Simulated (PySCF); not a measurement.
Input for PySCF:
```python
from pyscf import gto, scf, mp

mol = gto.Mole()
mol.atom = '''
    N    -0.00000000   -0.00000000   -0.43539476
    N     0.00000000    0.00000000    0.64482984
    H    -0.00000000   -0.00000000   -1.46604558
'''
mol.basis = 'cc-pvtz'
mol.charge = 1
mol.verbose = 4
mol.build()

mf = scf.RHF(mol)
mf.kernel()

pt = mp.MP2(mf, frozen=2)
pt.kernel()
print('E(MP2) = %.10f' % pt.e_tot)
```

**Question.** Estimate the number of basis functions that MP2/cc-pVTZ run with PySCF returns for this input.

**Answer.** 74

**Question.** Give the MP2 correlation energy at the level MP2/cc-pVTZ.

**Answer.** -0.3727 Eh
